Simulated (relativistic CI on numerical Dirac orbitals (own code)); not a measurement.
Electric-dipole lines of Db82+

These numbers are calculated, not measured: Dirac-Coulomb-Breit CI, KLI orbitals optimised for each configuration, model QED, unscaled Slater integrals (own radial code, finite nucleus).

Configuration list (outside the closed core [Ne]): 3s²3p⁶3d⁵, 3s²3p⁵3d⁶, 3s²3p⁴3d⁷, 3s3p⁶3d⁶, 3p⁶3d⁷, 3s3p⁵3d⁷, 3s²3p⁶3d⁴4s, 3s²3p⁶3d⁴4p, 3s²3p⁴3d⁶4s, 3s²3p⁶3d⁴4d, 3s²3p⁵3d⁵4s, 3s²3p⁶3d⁴4f, 3s²3p⁴3d⁶4p, 3s²3p⁶3d³4s², 3s²3p⁵3d⁵4p, 3s3p⁵3d⁶4s, 3s²3p⁶3d³4s4p, 3s3p⁵3d⁶4p, 3s²3p⁶3d⁴5s, 3s²3p⁵3d⁴4s², 3p⁶3d⁶4s, 3p⁶3d⁵4s². Levels of other configurations are missing.

```
λ vac (nm)                   Lower                    Upper   A (s⁻¹)        gf  Branching (%)
   0.48725   3s²3p⁶3d⁵ ⁴G11/2 [12]   3s²3p⁵3d⁶ ²G°9/2 [280]  4.61e+13  1.64e+00           37.2
   0.48903    3s²3p⁶3d⁵ ²G7/2 [20]   3s²3p⁵3d⁶ ²F°5/2 [284]  7.19e+13  1.55e+00           54.3
   0.48951   3s²3p⁶3d⁵ ²I13/2 [15]  3s²3p⁵3d⁶ ²H°11/2 [278]  8.76e+13  3.78e+00           62.1
   0.49125  3s²3p⁵3d⁶ ²I°13/2 [55]   3s²3p⁴3d⁷ ⁴G11/2 [345]  9.77e+13  4.24e+00           60.8
   0.49138  3s²3p⁵3d⁶ ⁴I°15/2 [49]   3s²3p⁴3d⁷ ⁴H13/2 [343]  1.15e+14  5.83e+00           70.7
   0.49200     3s²3p⁶3d⁵ ⁶S5/2 [2]   3s²3p⁵3d⁶ ⁴D°7/2 [253]  3.13e+13  9.09e-01           26.9
   0.49233    3s²3p⁶3d⁵ ²H11/2 [3]   3s²3p⁵3d⁶ ²G°9/2 [254]  7.84e+13  2.85e+00           62.9
   0.49257     3s²3p⁶3d⁵ ⁴D3/2 [5]   3s²3p⁵3d⁶ ⁴P°3/2 [255]  4.04e+13  5.88e-01           34.2
   0.49257   3s²3p⁶3d⁵ ²H11/2 [38]  3s²3p⁵3d⁶ ²H°11/2 [311]  8.39e+13  3.66e+00           75.4
   0.49264   3s²3p⁶3d⁵ ²H11/2 [38]   3s²3p⁵3d⁶ ²G°9/2 [310]  7.60e+13  2.77e+00           71.4
   0.49270  3s²3p⁵3d⁶ ²H°11/2 [65]    3s²3p⁴3d⁷ ²G9/2 [350]  1.11e+14  4.05e+00           69.1
   0.49302    3s²3p⁶3d⁵ ²G9/2 [41]   3s²3p⁵3d⁶ ⁴D°7/2 [316]  8.27e+13  2.41e+00           72.1
   0.49461     3s²3p⁶3d⁵ ²G9/2 [6]   3s²3p⁵3d⁶ ²G°9/2 [254]  3.50e+13  1.29e+00           28.1
   0.49499     3s²3p⁶3d⁵ ²F7/2 [8]   3s²3p⁵3d⁶ ²D°5/2 [256]  6.95e+13  1.53e+00           56.7
   0.49506     3s²3p⁶3d⁵ ⁴G7/2 [4]   3s²3p⁵3d⁶ ⁴D°7/2 [253]  3.55e+13  1.04e+00           30.5
   0.49666    3s²3p⁶3d⁵ ²H9/2 [19]   3s²3p⁵3d⁶ ²H°9/2 [274]  3.97e+13  1.47e+00           54.7
   0.49721     3s²3p⁶3d⁵ ²G9/2 [6]   3s²3p⁵3d⁶ ⁴D°7/2 [253]  3.25e+13  9.63e-01           27.9
   0.49912   3s²3p⁶3d⁵ ⁴G11/2 [12]  3s²3p⁵3d⁶ ²H°11/2 [266]  2.55e+13  1.14e+00           44.5
   0.49945   3s²3p⁶3d⁵ ²I13/2 [15]  3s²3p⁵3d⁶ ²I°13/2 [267]  4.42e+13  2.31e+00           79.0
   0.50072   3s²3p⁶3d⁵ ⁴G11/2 [12]   3s²3p⁵3d⁶ ⁴F°9/2 [265]  2.62e+13  9.84e-01           45.3
   0.51868  3s²3p⁵3d⁶ ⁴H°13/2 [48]    3s3p⁶3d⁶ ⁴G11/2 [307]  6.08e+13  2.94e+00           52.2
   0.51888  3s²3p⁵3d⁶ ⁴G°11/2 [28]     3s3p⁶3d⁶ ⁴F9/2 [275]  8.41e+13  3.39e+00           62.0
   0.51912   3s²3p⁵3d⁶ ⁴D°7/2 [31]     3s3p⁶3d⁶ ⁴P5/2 [281]  8.12e+13  1.97e+00           60.2
   0.51973  3s²3p⁵3d⁶ ⁶F°11/2 [46]     3s3p⁶3d⁶ ⁶D9/2 [303]  7.74e+13  3.13e+00           62.1
    1.2948     3s²3p⁶3d⁵ ²F7/2 [8]    3s²3p⁵3d⁶ ²F°5/2 [87]  4.86e+12  7.33e-01           50.6
    1.2974     3s²3p⁶3d⁵ ⁶S5/2 [2]    3s²3p⁵3d⁶ ⁴D°3/2 [76]  5.60e+12  5.65e-01           69.0
    1.2986    3s²3p⁶3d⁵ ²H11/2 [3]    3s²3p⁵3d⁶ ²G°9/2 [82]  6.01e+12  1.52e+00           64.4
    1.2998     3s²3p⁶3d⁵ ⁴G7/2 [4]    3s²3p⁵3d⁶ ²D°5/2 [81]  7.24e+12  1.10e+00           78.3
    1.3023     3s²3p⁶3d⁵ ²G9/2 [6]    3s²3p⁵3d⁶ ²F°7/2 [83]  8.37e+12  1.70e+00           90.8
    1.3028   3s²3p⁶3d⁵ ⁴G11/2 [12]   3s²3p⁵3d⁶ ²H°9/2 [121]  6.09e+12  1.55e+00           69.4
    1.3073   3s²3p⁶3d⁵ ²I13/2 [15]  3s²3p⁵3d⁶ ²H°11/2 [123]  8.30e+12  2.55e+00           87.1
    1.3086     3s²3p⁶3d⁵ ²D5/2 [1]    3s²3p⁵3d⁶ ²P°3/2 [36]  7.78e+12  7.99e-01           98.9
    1.3088    3s²3p⁶3d⁵ ⁴G9/2 [14]   3s²3p⁵3d⁶ ²F°7/2 [120]  5.92e+12  1.22e+00           71.2
    1.3110     3s²3p⁶3d⁵ ²D5/2 [1]    3s²3p⁵3d⁶ ²D°5/2 [35]  9.15e+12  1.41e+00           99.0
    1.3245     3s²3p⁶3d⁵ ⁶S5/2 [2]    3s²3p⁵3d⁶ ²F°5/2 [67]  2.92e+12  4.61e-01           80.4
    1.3271   3s²3p⁵3d⁶ ²D°5/2 [35]    3s²3p⁴3d⁷ ²D5/2 [155]  1.40e+13  2.22e+00           78.7
    1.3272    3s²3p⁶3d⁵ ²H11/2 [3]    3s²3p⁵3d⁶ ²G°9/2 [73]  2.24e+12  5.91e-01           33.1
    1.3291    3s²3p⁶3d⁵ ²H11/2 [3]   3s²3p⁵3d⁶ ²H°11/2 [72]  6.99e+12  2.22e+00           95.4
    1.3307  3s²3p⁵3d⁶ ⁴G°11/2 [28]   3s²3p⁴3d⁷ ⁴G11/2 [143]  5.48e+12  1.75e+00           83.3
    1.3439     3s²3p⁶3d⁵ ²G9/2 [6]    3s²3p⁵3d⁶ ²G°9/2 [73]  3.84e+12  1.04e+00           56.9
    1.3456     3s²3p⁶3d⁵ ⁴G7/2 [4]    3s²3p⁵3d⁶ ²F°7/2 [68]  2.50e+12  5.43e-01           85.7
    1.3513     3s²3p⁶3d⁵ ²F7/2 [8]    3s²3p⁵3d⁶ ²G°7/2 [77]  4.00e+12  8.77e-01           78.9
    1.3574     3s²3p⁶3d⁵ ²D5/2 [1]    3s²3p⁵3d⁶ ⁴D°7/2 [33]  2.65e+12  5.85e-01           97.1
    1.3668   3s²3p⁶3d⁵ ⁴G11/2 [12]  3s²3p⁵3d⁶ ⁴G°11/2 [106]  3.67e+12  1.23e+00           89.4
    1.3686   3s²3p⁶3d⁵ ²I13/2 [15]  3s²3p⁵3d⁶ ²I°13/2 [108]  4.01e+12  1.58e+00           92.9
```

Terms are leading LS components. Brackets give the number of a level in order of energy, since labels repeat. The list gives strong lines, with weight on those to low levels, without lines whose two gauges differ by over a factor of 2.5, among the lowest 400 of 9898 levels, so that lines to higher ones, which can be the strongest, are missing. Levels whose partners in the same complex of configurations lie outside the list can be far off, and so can their lines. Rates are taken at the computed energies, electric ones in the length gauge.

At this charge energies of transitions that change n are usually good to better than 1 %, and those within a shell (Δn = 0) to a few per cent.

LS names give the leading component of a level, which can be under half, so a name can repeat, a term be missing and a line seem to break the LS rules.

Timing: the run behind this took 18 s of wall time on one thread (processor not recorded).
